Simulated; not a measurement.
CHF2, charge +1, singlet, geometry from GFN2-xTB (a state made from the parent by changing its charge).

The input:
Input:
```yaml
crystal:
  periodic: [false, false, false]
  atoms:
    - {symbol: F, position_ang: [-1.05892670, -0.21216398, 0.00558736]}
    - {symbol: C, position_ang: [0.00489884, 0.41835995, 0.00415199]}
    - {symbol: F, position_ang: [1.05367012, -0.23674659, -0.01004255]}
    - {symbol: H, position_ang: [0.01791615, 1.53003546, 0.01518476]}
basis:
  gaussian:
    orbitals: STO-3G
hamiltonian:
  xc: hf
total_charge: 1
magnetization: {spin_polarized: false}
correlation: {active_space: {window: {electrons: 4, orbitals: 6}}}
```

Problem. Predict the number of basis functions from CASSCF(4,6)/STO-3G.

Solution. 16

Problem. Predict the total energy from CASSCF(4,6)/STO-3G.

Solution. -233.8036 Eh
